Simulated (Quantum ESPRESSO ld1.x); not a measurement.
Species: Tm. Configuration: [Kr] 4d10 4f13 5s2 5p5.75 6s2 6p0.25 (fractional occupations, a model configuration).

Method: scalar-relativistic Kohn-Sham, exchange-only LDA, spin-polarised, spherical densities, point nucleus; open shells are filled with parallel spins first; computed with ld1.x of Quantum ESPRESSO 7.5.

Energy parts (eV):
part                 energy
total             -368762.8
kinetic            400931.4
electron-nucleus  -906851.7
Hartree            144491.7
exchange            -7334.3

Orbitals (lengths in bohr, moments of r in powers of bohr; <r^-3> diverges for s and p1/2; r(max) is where P^2 peaks; r(90%) holds 90 % of the orbital's charge):
orbital	occ.	eigenvalue (eV)	r(max)	<r^-3>	r(90%)
1s up	1	-59238.193	0.013	-	0.0363
1s down	1	-59238.173	0.013	-	0.0363
2s up	1	-9995.306	0.072	-	0.132
2s down	1	-9995.273	0.072	-	0.132
2p up	3	-8828.445	0.059	15120	0.123
2p down	3	-8828.413	0.059	15120	0.123
3s up	1	-2246.095	0.203	-	0.324
3s down	1	-2245.608	0.203	-	0.324
3p up	3	-1892.818	0.200	3276	0.330
3p down	3	-1892.332	0.200	3277	0.330
3d up	5	-1455.849	0.164	432.9	0.311
3d down	5	-1455.467	0.164	433.1	0.311
4s up	1	-442.451	0.463	-	0.716
4s down	1	-441.463	0.463	-	0.716
4p up	3	-326.320	0.486	744.0	0.770
4p down	3	-325.344	0.486	743.8	0.770
4d up	5	-172.129	0.501	82.56	0.861
4d down	5	-171.164	0.501	82.52	0.861
4f up	7	-4.006	0.494	11.47	1.41
4f down	6	-3.109	0.494	11.39	1.43
5s up	1	-54.220	1.09	-	1.78
5s down	1	-53.532	1.09	-	1.78
5p up	3	-27.598	1.25	91.68	2.17
5p down	2.75	-27.031	1.25	90.75	2.18
5d up	0	-0.905	2.03	2.185	6.11
5d down	0	-0.640	2.07	2.113	6.08
6s up	1	-3.812	3.21	-	5.84
6s down	1	-3.602	3.21	-	5.79
6p up	0.25	-0.963	4.75	3.720	9.44
6p down	0	-0.700	4.67	3.916	9.38
7s up	0	-0.146	11.3	-	21.9

The highest occupied level is 6p up at -0.963 eV. Summed over all electrons, <r^2> = 82.18 bohr^2, which gives a Langevin (diamagnetic) susceptibility term of -65.1 x 10^-6 cm^3/mol. The density falls to 0.001 e/bohr^3 at r = 5.15 bohr.

Time and hardware: the run behind this took 2.5 s of wall time on one thread (processor not recorded).
